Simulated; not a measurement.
Reactions of GaH$_{7}$N$_{2}$OSi (`[NH2][Ga]([NH2])[O][SiH3]`).

Isolated molecules relaxed with PBE0-D4/def2-TZVP; ΔE leaves out vibrations. CCSD(T)/CBS adds triple-zeta CCSD(T) − MP2 to the extrapolated MP2 energy (def2 sets, frozen cores). This one scheme is used for every species. DFT in def2-TZVPP. For Br, Ga, Ge outer-core shells are correlated without core-valence functions, which leaves a few kJ/mol of doubt a bond. Scalar relativity is left out up to krypton. One conformer a species, not always the lowest.

| reaction | ωB97M-V (eV) | HF/CBS(def2) (eV) | MP2/CBS(def2) (eV) | r2SCAN-D4 (eV) |
| --- | --- | --- | --- | --- |
| `[NH2][Ga]([NH2])[O][SiH3]` + CH₃OH → `C[O][Ga]([NH2])[NH2]` + `O[SiH3]` | 0.27 | 0.35 | 0.27 | 0.26 |
| `[NH2][Ga]([NH2])[O][SiH3]` + `OC(F)(Cl)O[SiH3]` → `[NH2][Ga]([Cl])[O][SiH3]` + `NC(O)(F)O[SiH3]` | -1.38 | -1.64 | -1.29 | -1.37 |
| `[NH2][Ga]([NH2])[O][SiH3]` + `C[SiH](O)S` → `[NH2][Ga]([NH2])[OH]` + `C[SiH](S)O[SiH3]` | 0.05 | 0.08 | 0.02 | 0.05 |
| `[NH2][Ga]([NH2])[O][SiH3]` + HBr → `[NH2][Ga]([NH2])[Br]` + `O[SiH3]` | -0.63 | -0.65 | -0.63 | -0.63 |
| `[NH2][Ga]([NH2])[O][SiH3]` + H–F → `[NH2][Ga]([F])[O][SiH3]` + NH₃ | -0.55 | -0.71 | -0.42 | -0.59 |
| `[NH2][Ga]([NH2])[O][SiH3]` → `[NH2][Ga]([NH2])[OH]` + `[SiH2]` | 3.49 | 3.60 | 3.76 | 3.74 |
| `[NH2][Ga]([NH2])[O][SiH3]` + `[OH][Ge][Cl]` → `[SiH3][O][Ge][Cl]` + `[NH2][Ga]([NH2])[OH]` | 0.12 | 0.16 | 0.09 | 0.14 |
| `[NH2][Ga]([NH2])[O][SiH3]` + H₂ → `[NH2][GaH][O][SiH3]` + NH₃ | 0.05 | -0.05 | 0.20 | 0.08 |
| `[NH2][Ga]([NH2])[O][SiH3]` + `C[SiH](O)S` → `O[SiH]([SiH3])S` + `C[O][Ga]([NH2])[NH2]` | 2.38 | 2.53 | 2.51 | 2.30 |
| `[NH2][Ga]([NH2])[O][SiH3]` + `N[SiH2][SiH3]` → `[NH2][GaH][O][SiH3]` + `N[SiH](N)[SiH3]` | -0.36 | -0.31 | -0.28 | -0.36 |

Q: Give the CCSD(T)/CBS values in the same order. (An estimate is asked.)

A: The calculation gave: 0.28, -1.32, 0.03, -0.59, -0.44, 3.55, 0.10, 0.13, 2.36, -0.28 eV.

Largest T1 diagnostic: 0.014, for `[SiH2]`.

Wall-clock times of runs on species here (2 to 13 atoms): PBE0-D4/def2-TZVPP single point (23 runs), 0.05 to 12 s each on 2 to 4 threads; B97M-V/def2-TZVPP single point (21 runs), 0.15 to 24 s each on 2 to 4 threads; PBE0-D4/def2-TZVP relaxation (23 runs), 0.15 s to 9 min each on 2 to 4 threads, plus one NVIDIA H100 GPU for one of the runs; PBE0-D4/def2-TZVP vibrational analysis (20 runs), 0.15 s to 8.5 min each on 2 to 4 threads, plus one NVIDIA H100 GPU for one of the runs. They ran on various AMD EPYC, Arm Neoverse and Intel Xeon processors (where recorded). Some hosts and some GPUs were shared, so the times are rough. The program was a development build.
